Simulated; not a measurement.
U3.5+, configuration [Rn] 5f1.5 7s1 (fractional occupations, a model configuration).

Method: scalar-relativistic Kohn-Sham, LDA (Slater exchange, Perdew-Wang correlation), spin-unpolarised, spherical densities, point nucleus; computed with a radial shooting solver on a logarithmic mesh with Libxc functionals.

Energy parts (eV):
total: -760908.51
kinetic: 895867.30
electron-nucleus: -1924249.41
Hartree: 279899.62
exchange-correlation: -12426.03

Orbitals (lengths in bohr, moments of r in powers of bohr; <r^-3> diverges for s and p1/2; r(90%) holds 90 % of the orbital's charge):
orbital  occ.  eigenvalue (eV)  <r^-3>  r(90%)      <r^2>
1s          2        -116062.5       -  0.0253  0.0002615
2s          2        -21733.13       -  0.0895   0.003909
2p          6        -18056.74   47500  0.0874   0.003498
3s          2        -5515.904       -   0.217    0.02505
3p          6        -4496.058   11520   0.228    0.02688
3d         10        -3613.141    1280   0.214    0.02237
4s          2        -1433.414       -   0.458     0.1157
4p          6        -1100.380    3030   0.498     0.1352
4d         10        -766.1213   306.8   0.530     0.1476
4f         14        -411.6164   68.50   0.550     0.1472
5s          2        -348.5660       -   0.939     0.4954
5p          6        -245.1359   723.4    1.07     0.6304
5d         10        -136.5080   59.90    1.28     0.8742
6s          2         -82.7666       -    2.02      2.283
6p          6         -56.2218   133.5    2.44      3.292
5f        1.5         -38.5146   6.560    2.04      2.019
7s          1         -28.3520       -    4.26      10.31

The highest occupied level is 7s at -28.352 eV. Summed over all electrons, <r^2> = 56.22 bohr^2, which gives a Langevin (diamagnetic) susceptibility term of -44.5 x 10^-6 cm^3/mol.

Cost: the calculation behind this took 0.18 s of wall time on one thread (processor not recorded).
